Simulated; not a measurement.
Reaction (ligand exchange at the Si–C bond): `C[SiH2]C1=C[SiH2]1` + `OB[SiH3]` → `C[SiH2]OB[SiH3]` + `C1=C[SiH2]1`

Gas-phase electronic energies from the program, PBE0-D4/def2-TZVP geometries. CBS: MP2 limit from def2 TZ/QZ plus the TZ coupled-cluster correction, frozen cores. DFT in def2-TZVPP. Each species was taken in one conformer, which may not be the lowest.

| level | ΔE (kJ/mol) |
| --- | --- |
| r2SCAN-D4 | -64.2 |
| MP2/def2-TZVPP | -63.7 |
| CCSD(T)/def2-TZVPP | -65.4 |
| MP2/CBS(def2) | -64.3 |

(1) What does CCSD(T)/CBS give? (An estimate is asked.)

Largest T1 diagnostic among the species: 0.014.

## Answers

(1) The calculation gave: -66.0 kJ/mol. The listed levels differ from it by 1.8, 2.3, 0.6, 1.7 kJ/mol.

In def2-TZVPP, CCSD(T) changes the Hartree–Fock value by +18.9 kJ/mol (the triples alone add +3.3 kJ/mol) and MP2 changes it by +20.6 kJ/mol. From PBE to PBE0 (25 % exact exchange), in def2-TZVPP and without D4, ΔE moves by −5.1 kJ/mol.

CCSD(T)/CBS has its own doubt, a few kJ/mol and more with outer-core shells, so smaller differences from it don't rank the levels.

Wall times of runs on species here (7 to 14 atoms): PBE0-D4/def2-TZVPP single point (4 runs), 1.9 to 5.5 s each; CCSD(T)/def2-TZVPP single point (4 runs), 8.6 s to 10 min each. They ran on 2 to 4 threads of various Arm Neoverse and Intel Xeon processors. The hosts were shared, so the times are rough. The program was a development build.
